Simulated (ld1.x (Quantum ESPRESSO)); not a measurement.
Plane-wave convergence, RRKJ potential for C (Z = 6)

ld1.x (Quantum ESPRESSO) 7.5 input, shortened:

```
&input
   title='C', zed=6., rel=1, dft='PZ', iswitch=3,
   config='[He] 2s2 2p2 3d-2'
 /
 &inputp
   pseudotype=2, tm=.false., lloc=2,
   nlcc=.true., rcore=0.70
 /
3
2S  1  0   2.00   0.00  1.05  1.05  0.0
2P  2  1   2.00   0.00  2.70  2.70  0.0
3D  3  2  -2.00   0.45  2.25  2.25  0.0
 &test
   configts(1)='2s2 2p2'
 /
```

The pseudo-atom Hamiltonian at the reference potential is diagonalised in spherical Bessel functions j_l(qr) that vanish at 20 bohr, with q² up to the cutoff. All-electron valence levels (Ry): 2s -1.0028, 2p -0.3984.

**Question.** How do the lowest levels (Ry) of each channel move with the cutoff, and are there ghosts?

**Answer.**

```
cutoff (Ry)     s #1     s #2     p #1    d #1    d #2    f #1  Σ f·Δε (mRy)
          8  -0.8365  -0.0029  -0.2869  0.0740  0.1744  0.1177         555.7
         12  -0.8664  -0.0041  -0.3767  0.0740  0.1744  0.1177         316.2
         15  -0.8868  -0.0049  -0.3956  0.0740  0.1744  0.1177         237.5
         21  -0.9366  -0.0070  -0.3983  0.0740  0.1744  0.1177         132.7
         30  -0.9712  -0.0085  -0.3984  0.0740  0.1744  0.1177          63.2
         40  -0.9921  -0.0095  -0.3984  0.0740  0.1744  0.1177          21.5
         45  -0.9956  -0.0097  -0.3984  0.0740  0.1744  0.1177          14.4
         55  -1.0004  -0.0099  -0.3984  0.0740  0.1744  0.1177           4.9
         70  -1.0023  -0.0100  -0.3984  0.0740  0.1744  0.1177           1.1
         80  -1.0026  -0.0100  -0.3984  0.0740  0.1744  0.1177           0.5
        100  -1.0028  -0.0100  -0.3984  0.0740  0.1744  0.1177           0.1
        400  -1.0028  -0.0100  -0.3984  0.0740  0.1744  0.1177           0.0
```

Result: no extra level below or beside the all-electron valence levels (s, p, d, f tested); 10 mRy is reached at 50 Ry and 1 mRy at 80 Ry.

Its largest configuration-test error is +1980 meV.

Timing: the calculation behind this took 0.98 s (wall time) on one thread (processor not recorded).
